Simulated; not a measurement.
Ionisation ladder of radon, from Rn XXIII to Rn XLIV. Each ion is in the ground configuration listed by NIST, and IE = E(next ion) - E(this ion). All-electron calculation, Dirac Kohn-Sham, PBE, spin-unpolarised, spherical densities, finite nucleus; open shells fill j = l - 1/2 first; Fermi nuclear charge, rms radius 5.6915 fm. Program: a radial shooting solver on a logarithmic mesh with Libxc functionals.

| species | configuration | E (hartree) | IE, Delta-SCF (eV) | -e(HOMO) (eV) | HOMO | <r> HOMO (bohr) | IE, NIST (eV) | kind | error (eV) |
|---|---|---|---|---|---|---|---|---|---|
| Rn XXIII | [Kr] 4d10 4f14 5s2 5p2 | -23426.1412 | 633.51 | 618.11 | 5p1/2 | 0.734 | 640 | theory | -6.5 |
| Rn XXIV | [Kr] 4d10 4f14 5s2 5p1 | -23402.8600 | 664.51 | 648.96 | 5p1/2 | 0.728 | 680 | theory | -15.5 |
| Rn XXV | [Kr] 4d10 4f14 5s2 | -23378.4397 | 751.03 | 734.90 | 5s1/2 | 0.702 | 760 | theory | -9.0 |
| Rn XXVI | [Kr] 4d10 4f14 5s1 | -23350.8398 | 783.49 | 767.21 | 5s1/2 | 0.697 | 800 | theory | -16.5 |
| Rn XXVII | [Kr] 4d10 4f14 | -23322.0470 | 899.41 | 872.41 | 4f7/2 | 0.389 | 850 | theory | +49.4 |
| Rn XXVIII | [Kr] 4d10 4f13 | -23288.9943 | 954.18 | 926.60 | 4f7/2 | 0.384 | 920 | theory | +34.2 |
| Rn XXIX | [Kr] 4d10 4f12 | -23253.9288 | 1010.1 | 981.95 | 4f7/2 | 0.379 | 980 | theory | +30.1 |
| Rn XXX | [Kr] 4d10 4f11 | -23216.8083 | 1067.2 | 1038.4 | 4f7/2 | 0.374 | 1050 | theory | +17.2 |
| Rn XXXI | [Kr] 4d10 4f10 | -23177.5909 | 1125.3 | 1096.1 | 4f7/2 | 0.370 | 1110 | theory | +15.3 |
| Rn XXXII | [Kr] 4d10 4f9 | -23136.2357 | 1184.6 | 1154.8 | 4f7/2 | 0.365 | 1180 | theory | +4.6 |
| Rn XXXIII | [Kr] 4d10 4f8 | -23092.7018 | 1245.0 | 1214.6 | 4f7/2 | 0.361 | 1250 | theory | -5.0 |
| Rn XXXIV | [Kr] 4d10 4f7 | -23046.9494 | 1306.4 | 1275.5 | 4f7/2 | 0.357 | 1310 | theory | -3.6 |
| Rn XXXV | [Kr] 4d10 4f6 | -22998.9386 | 1378.8 | 1347.1 | 4f5/2 | 0.349 | 1390 | theory | -11.2 |
| Rn XXXVI | [Kr] 4d10 4f5 | -22948.2680 | 1442.9 | 1410.7 | 4f5/2 | 0.345 | 1460 | theory | -17.1 |
| Rn XXXVII | [Kr] 4d10 4f4 | -22895.2416 | 1508.1 | 1475.3 | 4f5/2 | 0.341 | 1520 | theory | -11.9 |
| Rn XXXVIII | [Kr] 4d10 4f3 | -22839.8206 | 1574.3 | 1541.0 | 4f5/2 | 0.338 | 1590 | theory | -15.7 |
| Rn XXXIX | [Kr] 4d10 4f2 | -22781.9664 | 1641.5 | 1607.7 | 4f5/2 | 0.334 | 1660 | theory | -18.5 |
| Rn XL | [Kr] 4d10 4f1 | -22721.6410 | 1709.8 | 1675.5 | 4f5/2 | 0.331 | 1720 | theory | -10.2 |
| Rn XLI | [Kr] 4d10 | -22658.8067 | 2033.9 | 2002.0 | 4d5/2 | 0.356 | 2033 | theory | +0.9 |
| Rn XLII | [Kr] 4d9 | -22584.0615 | 2098.1 | 2065.9 | 4d5/2 | 0.353 | 2094 | theory | +4.1 |
| Rn XLIII | [Kr] 4d8 | -22506.9563 | 2162.9 | 2130.4 | 4d5/2 | 0.351 | 2158 | theory | +4.9 |
| Rn XLIV | [Kr] 4d7 | -22427.4697 | 2228.3 | 2195.5 | 4d5/2 | 0.349 | 2227 | theory | +1.3 |

Reference values: NIST Atomic Spectra Database (exp. = measured, semi-emp. = semi-empirical, theory = theoretical value adopted there). The ionisation energy per charge of the ion left behind rises most, in proportion, at Rn XLI ([Kr] 4d10), from 42.745 to 49.608 eV. Spin polarisation and multiplet splitting are left out, so open shells lie too high by an amount that depends on their filling.

Beside tabulated values, note that spin-unpolarised runs miss the spin-polarisation part of the exchange energy of open shells.

Timing: 23 timed runs behind this took 0.09 to 0.15 s of wall time each (median 0.11 s), on one thread (processor not recorded).
